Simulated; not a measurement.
`C#CC1C=C1C` + `[OH][SbH2]` → `C#C[O][SbH2]` + `CC1=CC1`  (substitution at a C–C bond)

Calculated with an electronic-structure code (gas phase, PBE0-D4/def2-TZVP geometries, no zero-point term in ΔE). CCSD(T)/CBS adds triple-zeta CCSD(T) − MP2 to the extrapolated MP2 energy (def2 sets, frozen cores). DFT in def2-TZVPP. B3LYP here is the variant with VWN-RPA as its local correlation; programs differ in this. def2 core potentials past Kr. For Sb outer-core shells are correlated without core-valence functions, which leaves a few kJ/mol of doubt a bond.

| level | ΔE (kJ/mol) | difference from CCSD(T)/CBS |
| --- | --- | --- |
| PBE-D4 | 55.7 | -15.5 |
| ωB97X-V | 58.6 | -12.6 |
| ωB97M-V | 61.0 | -10.2 |
| B2PLYP | 61.8 | -9.4 |
| PBE | 55.6 | -15.6 |
| r2SCAN | 59.6 | -11.6 |
| B3LYP | 55.9 | -15.3 |
| HF/def2-TZVPP | 57.1 | -14.1 |
| MP2/def2-TZVPP | 72.1 | 0.9 |
| SCS-MP2/def2-TZVPP | 69.1 | -2.1 |
| CCSD(T)/def2-TZVPP | 66.5 | -4.7 |
| MP2/def2-QZVPP | 75.1 | 3.9 |
| SCS-MP2/def2-QZVPP | 72.2 | 1.0 |
| HF/CBS(def2) | 58.1 | -13.1 |
| MP2/CBS(def2) | 76.8 | 5.6 |
| CCSD/CBS(def2) | 70.4 | -0.8 |
| CCSD(T)/CBS | 71.2 | 0 |

Largest T1 diagnostic among the species: 0.015.

In def2-TZVPP, CCSD(T) changes the Hartree–Fock value by +9.4 kJ/mol (the triples alone add +0.8 kJ/mol) and MP2 changes it by +15.0 kJ/mol.

CCSD(T)/CBS has its own doubt, a few kJ/mol and more with outer-core shells, so smaller differences from it don't rank the levels.

Wall times of runs on species here (5 to 12 atoms): PBE-D4/def2-TZVPP single point (4 runs), 1.2 to 2.5 s each; wB97X-V/def2-TZVPP single point (4 runs), 3.5 to 7.5 s each; MP2/def2-QZVPP single point (4 runs), 4.6 to 30 s each; PBE0-D4/def2-TZVP vibrational analysis (3 runs), 27 to 75 s each. They ran on 2 to 4 threads of various AMD EPYC and Arm Neoverse processors. The hosts were shared with other jobs. The program was a development build.
